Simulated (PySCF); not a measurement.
# cis-[VF2(CN)4]3-: what the settings change

The complex cis-[VF2(CN)4]3- (charge -3) contains V(III), shell d2. The structure is a PBE0-D3(BJ)/def2-SVP, IEF-PCM water geometry optimised for multiplicity 3; coordination octahedral, point group C2v, metal–donor distances 1.84–2.19 Å.

```
11

V     0.0000    0.0000    0.0000
F     1.8348   -0.1607    0.0000
C    -2.1787   -0.1659    0.0000
N    -3.3480   -0.2001    0.0000
F    -0.1607    1.8348    0.0000
C    -0.1659   -2.1787    0.0000
N    -0.2001   -3.3480    0.0000
C    -0.0405   -0.0405    2.1722
N    -0.0485   -0.0485    3.3424
C    -0.0405   -0.0405   -2.1722
N    -0.0485   -0.0485   -3.3424
```

Method (PySCF 2.14, density fitting): CASSCF(2,5) with orbitals averaged over all microstates of the shell, strongly contracted NEVPT2 on the averaged canonical orbitals; basis x2c-TZVPall on the metal, x2c-SVPall elsewhere; spin-free X2C; IEF-PCM water; spin-orbit coupling by state interaction with the mean-field operator over all roots.

Base run: NEVPT2 ground state 3B2 (from 3T1g), next 3B1 (from 3T1g) at 3392, then 3A2 (from 3T1g) at 4271 cm⁻¹, 10Dq(CASSCF) 18734, B(CASSCF) 927, ζ 186 cm⁻¹, D 5.94 cm⁻¹, g 1.886 1.900 1.999, μeff(300 K) 2.81 μB.

**Question.** What happens with the basis x2c-TZVPall on all atoms?

**Answer.** NEVPT2 ground state 3B2 (from 3T1g), next 3B1 (from 3T1g) at 3440, then 3A2 (from 3T1g) at 4323 cm⁻¹, 10Dq(CASSCF) 18461, B(CASSCF) 927, ζ 186 cm⁻¹, D 5.95 cm⁻¹, g 1.886 1.899 1.999, μeff(300 K) 2.81 μB. It took 61 s against 17 s on a shared host of the same kind.

**Question.** What happens with orbitals averaged over the highest spin alone?

**Answer.** NEVPT2 ground state 3B2 (from 3T1g), next 3B1 (from 3T1g) at 3349, then 3A2 (from 3T1g) at 4201 cm⁻¹, 10Dq(CASSCF) 18722, B(CASSCF) 939, ζ 188 cm⁻¹, D 6.18 cm⁻¹, g 1.882 1.896 1.999, μeff(300 K) 2.81 μB.

NEVPT2 lifts 3A2 (from 3T1g) from 3075 to 4271 cm⁻¹; on the d shell alone such lifts tend to overshoot. NEVPT2 on the d shell alone tends to put d–d bands too high for such charged or covalently bound ions.

Hardware for the timed runs behind this: one thread of Arm Neoverse V2. The machines were shared with other jobs.
